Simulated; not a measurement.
Input file for CH5BOSSi (`[SiH3]OBC=S`):

```yaml
crystal:
  periodic: [false, false, false]
  atoms:
    - {symbol: Si, position_ang: [-0.991187, -1.668976, 0.046587]}
    - {symbol: O, position_ang: [-0.181788, -0.296395, -0.422179]}
    - {symbol: B, position_ang: [0.430928, 0.676227, 0.282339]}
    - {symbol: C, position_ang: [1.106633, 1.851434, -0.510839]}
    - {symbol: S, position_ang: [1.856865, 3.071001, 0.233071]}
    - {symbol: H, position_ang: [-2.375859, -1.574359, -0.471223]}
    - {symbol: H, position_ang: [-0.994111, -1.777055, 1.526651]}
    - {symbol: H, position_ang: [-0.297564, -2.829440, -0.558881]}
    - {symbol: H, position_ang: [0.463282, 0.652619, 1.481685]}
    - {symbol: H, position_ang: [1.066003, 1.843843, -1.604313]}
basis:
  gaussian: {orbitals: def2-TZVPP}
correlation: {method: ccsd_t}
output: {orbitals: {seedname: orbitals}}
```

```sh
$ dft run in.yaml --threads 4 --pin off --events-out ev --progress --plain --max-ram 10444MiB
```

Output of the program, abridged:

```
Functional definition: HF
1452 factors; integrals over basis functions are off by at most 1.1e-3 eV
mean field evaluation 1: about -22498.3329 eV, gradient 3.7e1 eV
mean field evaluation 2: about -22498.6078 eV, gradient 3.7e1 eV
mean field evaluation 4: about -22501.8602 eV, gradient 4.4e0 eV
mean field evaluation 8: about -22501.9339 eV, gradient 2.1e-1 eV
mean field evaluation 32: about -22496.6521 eV, gradient 2.8e-1 eV
mean field -22501.93413114 eV, -826.9308269606 hartree, gradient 2.5e-6 eV, S^2 0.000000; 0 other end points of the search recorded, 0 dependent functions left out; unrestricted orbitals would lower it
mean field evaluation 64: about -22502.0139 eV, gradient 3.3e-1 eV
13 core orbitals not correlated: weight in the atoms' cores, before any rotation towards them, 1.000 or more for the frozen orbitals, at most 0.000 for the correlated occupied ones
reference -22501.93413114 eV, -826.9308269606 hartree; 14, 14 occupied and 220, 220 virtual orbitals, 1452 factors
second order -21.16407060 eV of doubles, -0.00000000 eV of singles
cycle   1  -21.74572914 eV  change   -5.8e-1 eV  update   1.2e-1
cycle   2  -22.37905756 eV  change   -6.3e-1 eV  update   3.7e-2
cycle   3  -22.53769400 eV  change   -1.6e-1 eV  update   2.1e-2
cycle   4  -22.52343786 eV  change    1.4e-2 eV  update   5.7e-3
cycle   5  -22.52132200 eV  change    2.1e-3 eV  update   3.0e-3
cycle   6  -22.52261854 eV  change   -1.3e-3 eV  update   9.9e-4
cycle   7  -22.52242040 eV  change    2.0e-4 eV  update   3.5e-4
cycle   8  -22.52237686 eV  change    4.4e-5 eV  update   1.1e-4
cycle   9  -22.52242573 eV  change   -4.9e-5 eV  update   4.3e-5
cycle  10  -22.52242810 eV  change   -2.4e-6 eV  update   1.5e-5
perturbative correction -0.98803880 eV, -0.0363097560 hartree
Total energy: -22525.44459804 eV, -827.7948206832 hartree
```

Run time 29 s (4 threads of an Intel Xeon 6975P-C on a shared host); peak host memory 5.2 GiB.

MP2 recovers 90.0 % of the CCSD(T) correlation energy and the triples give 4.2 %; T1 = 0.0148.
